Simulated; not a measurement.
Neutral mercury, configuration [Hg] (the NIST ground configuration).

Calculated with a radial shooting solver on a logarithmic mesh with Libxc functionals: Dirac Kohn-Sham, PBE, spin-unpolarised, spherical densities, point nucleus.

Energy parts (eV):
| part | energy |
|---|---|
| total | -535034.47 |
| kinetic | 617555.21 |
| electron-nucleus | -1350175.50 |
| Hartree | 207755.39 |
| exchange-correlation | -10169.59 |

Orbitals (lengths in bohr, moments of r in powers of bohr; r(90%) holds 90 % of the orbital's charge):
orbital,occ.,eigenvalue (eV),<r^2>,<1/r>,r(90%)
1s1/2,2,-83048.21,0.0003806,97.68,0.0303
2s1/2,2,-14706.26,0.005737,24.05,0.109
2p1/2,2,-14107.11,0.004054,23.99,0.0950
2p3/2,4,-12159.03,0.005240,19.41,0.107
3s1/2,2,-3489.403,0.03723,8.822,0.265
3p1/2,2,-3220.169,0.03392,8.730,0.257
3p3/2,4,-2788.653,0.04031,7.537,0.279
3d3/2,4,-2344.113,0.03086,7.435,0.252
3d5/2,6,-2251.678,0.03260,7.166,0.259
4s1/2,2,-767.1878,0.1799,3.736,0.573
4p1/2,2,-651.8483,0.1833,3.625,0.583
4p3/2,4,-547.6586,0.2154,3.212,0.631
4d3/2,4,-359.4834,0.2264,3.011,0.660
4d5/2,6,-340.0639,0.2377,2.916,0.676
5s1/2,2,-117.8840,0.9136,1.524,1.29
4f5/2,6,-97.9458,0.2773,2.553,0.767
4f7/2,8,-93.7534,0.2852,2.516,0.778
5p1/2,2,-79.8751,1.068,1.397,1.41
5p3/2,4,-61.6080,1.294,1.244,1.55
5d3/2,4,-10.9950,2.538,0.9108,2.27
5d5/2,6,-9.1603,2.807,0.8689,2.40
6s1/2,2,-6.8292,8.385,0.4749,4.06
6p1/2,0,-1.5535,19.42,0.3218,6.41

The highest occupied level is 6s1/2 at -6.829 eV. The density falls to 0.001 e/bohr^3 at r = 4.31 bohr.

Run time: the calculation behind this took 0.21 s (wall time) on one thread of Intel Xeon Platinum 8375C. The host was shared, so the time is rough.
